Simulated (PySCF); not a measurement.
Dipole response of Th(62+) (thorium, charge +62)

[Ar] 3d10, closed-shell 1S. All numbers are calculated (PySCF 2.14, scalar relativity by spin-free X2C-1e, in an uncontracted even-tempered set (17 s from 18 bohr⁻², ratio 2.5; 13 p from 23 bohr⁻², ratio 2.5; 7 d from 23 bohr⁻², ratio 2.5; 4 f from 95 bohr⁻², ratio 2.7; 3 g from 140 bohr⁻², ratio 2.7)). Coupled (time-dependent) response in atomic units; α is the mean over directions.

| method | mean α (bohr³) | C₆ (like pair) | S(−4) |
| --- | --- | --- | --- |
| UHF | 0.0005339 | 4.187e-05 | 1.614e-08 |
| PBE0 | 0.0005361 | 4.207e-05 | 1.634e-08 |

S(−4) is the Cauchy moment in α(ω) = α(0) + S(−4) ω² + …

α(iu) at UHF:

```tsv
u (hartree)	α(iu) (bohr³)
0	0.0005339
20.0	0.0005276
40.0	0.0005096
80.0	0.0004507
120	0.0003813
160	0.0003161
200	0.0002608
300	0.0001648
400	0.0001102
600	5.773e-05
1000	2.362e-05
```

For an ion, C₆ is the dispersion term alone; charge-induced terms of lower order in 1/R come first.

Spin-orbit coupling, which splits the p, d and f shells strongly at this Z, is absent.
